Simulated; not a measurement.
# Ligand exchange: NaNH2 + C3H9BS → NaSH + C3H10BN

Species: NaNH2 `[NH2][Na]`, singlet; C3H9BS `CC(C)BS`, singlet; NaSH `[Na][SH]`, singlet; C3H10BN `CC(C)BN`, singlet. The partners trade NH2 for SH: Na–NH2 and B–SH bonds give way to Na–SH and B–NH2.

Shapes, held fixed at every level: PBE0-D4/def2-TZVP. Flexible molecules stand in one conformer, not always the lowest. Programs: an electronic-structure code. The zero-point and thermal change to 298 K, harmonic and unscaled (PBE0-D4/def2-TZVP), is +7.2 kJ/mol.

```tsv
level	kind	ΔH(298 K) (kJ/mol)	less CCSD(T)/def2-TZVPP	core time (sum over the molecules)
SPW92/def2-TZVPP	LDA	-180.2	-1.3	15 s
PBE-D4/def2-TZVPP	GGA	-172.4	+6.5	29 s
BHLYP-D4/def2-TZVPP	global hybrid	-192.9	-14.0	31 s
r2SCAN0-D4/def2-TZVPP	global hybrid	-187.3	-8.4	46 s
wB97M-V/def2-TZVPP	range-separated hybrid	-184.0	-5.1	2.2 min
B2PLYP/def2-TZVPP	double hybrid	-181.1	-2.2	67 s
CCSD/def2-TZVPP	coupled cluster or CI	-183.5	-4.6	–
CCSD(T)/def2-TZVPP	coupled cluster or CI	-178.9	0.0	47 min
```

The highest level, CCSD(T)/def2-TZVPP, gives ΔH(298 K) = -178.9 kJ/mol; the levels span -192.9 to -172.4. The column of differences is taken from that level and isn't an error. No measured value is set beside it here. Correlated rows may include outer-core shells of Na, which these sets cover unevenly. Core time is wall time times threads, on shared x86 and Arm servers, and rough.

Run times: 32 timed runs behind this (inputs of 3 to 15 atoms) took 0.3 s to 14 min of wall time each (median 2.9 s), on 2 to 4 threads of Arm Neoverse V1 (where recorded). For example: PBE-D4/def2-TZVPP single point (4 runs), 0.55 to 3.5 s each; CCSD(T)/def2-TZVPP single point (4 runs), 1.4 s to 14 min each. This isn't a like-for-like benchmark. Some hosts were shared with other jobs. The program was a development build.
